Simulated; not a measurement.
A made-up structure of CBrCl$_{2}$ (charge +1), singlet:

```
4
angstrom
Cl 1.3361 -0.2346 0.9983
C -0.0009 -0.0262 0.0169
Cl -1.3770 -0.9400 -0.2391
Br 0.0418 1.2008 -0.7761
```

It is relaxed with PBE-D4/def2-SVP and then PBE0-D4/def2-TZVP. Atoms count as bonded within 1.22 times the sum of their covalent radii (H–H: 0.88 Å). The end point is not checked to be a true minimum.

**Question.** Does its bonding change? (A judgement: the text doesn't fix the answer.)

**Answer.** Computed: Yes. Formed: none; broken: Cl1–Br4, Cl3–Br4.

Where it ends: The first stage lowers the energy by 3.72 eV in 6 steps. It ends as CBrCl₂ ([Cl][C]([Cl])[Br]), total charge +1:
```
atom    x (Å)    y (Å)    z (Å)
 Cl1   1.2308  -0.3985   1.0416
  C2  -0.0011  -0.0324   0.0209
 Cl3  -1.2814  -1.0516  -0.1042
 Br4   0.0516   1.4825  -0.9583
```

Labels in which every atom is bracketed show which atoms are joined, not bond orders.

For scale, one of the runs: PBE0-D4/def2-TZVP relaxation, 153 basis functions, launched by `dft run in.yaml --threads 2 --pin off --events-out ev --progress --plain --max-ram 4352MiB`. The run took about 26 s on 2 CPU threads of an Arm Neoverse V2 (shared host).
